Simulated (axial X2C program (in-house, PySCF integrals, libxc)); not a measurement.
Testing model relations on SgF

A bond curve at the BP86 level, 2c, was computed with an in-house relativistic program for diatomic molecules (basis Sg dyall-v3z [15s16p12d9f2g], F dyall-v3z [6s5p2d1f] (cores contracted in-house)) for the state Ω = 1/2 (⟨Sz⟩ = -0.58, ⟨Lz⟩ = 1.08 at BP86). Its fit gives Re = 1.9135 Å, ωe = 630.7 cm⁻¹, ωexe = 3 cm⁻¹ and αe = 1.624e-03 cm⁻¹; the masses are 269.0000 and 18.9984 u. Two-component means X2C with spin–orbit coupling and atomic mean-field Coulomb and Gaunt terms.

**Question.** Find the reduced mass, Be and the force constant.

**Answer.** From the BP86 values: μ = 17.7451 u. Be = 16.8576/(μ Re²) = 0.2595 cm⁻¹. k = 5.8918×10⁻⁷ μ ωe² = 4.16 mdyn/Å.

**Question.** Estimate the centrifugal constant by the Kratzer relation.

**Answer.** D = 4Be³/ωe² = 1.76e-07 cm⁻¹.

**Question.** Estimate De from a Morse curve and compare with the computed well depth of 5.601 eV to Sg + F.

**Answer.** De(Morse) = ωe²/(4ωexe) = 4.110 eV against 5.601 eV computed, a ratio of 0.73. The extrapolation falls short: long-range attraction (ionic or ion–induced dipole) or a change of character along the curve can cause this.

**Question.** A Morse curve ties αe to the other constants (Pekeris). How well does that hold?

**Answer.** αe(Morse) = 6Be²/ωe × (√(ωexe/Be) − 1) = 1.537e-03 cm⁻¹; the BP86 curve gives 1.624e-03 cm⁻¹, a ratio of 0.95.

**Question.** The dipole moment p changes by 5.89 D/Å at Re. What harmonic infrared intensity follows?

**Answer.** I = 42.256 × (dp/dR)²/μ = 83 km/mol.

One determinant describes the state; a PBE0 search over occupations chose it and may have missed a lower one. De is counted from the lowest determinant-based energies of the atoms at the same level, without counterpoise correction. Density functionals use the spin component along the axis (collinear). The 2c atoms are single determinants rather than J levels; their spin–orbit lowering is only partly caught, and De is too large by that part. This holds for BP86. The functionals have no current-density term, which raises determinants with orbital currents, atoms included. The lowest spin-free determinant has another configuration (M_S = 3/2, Λ = 1), so the order of states is uncertain and this need not be the ground state.

Timing: the calculation behind this (2 atoms in its input) took 6.6 s on one thread of Arm Neoverse N1. The host was shared with other jobs, which can slow a run.
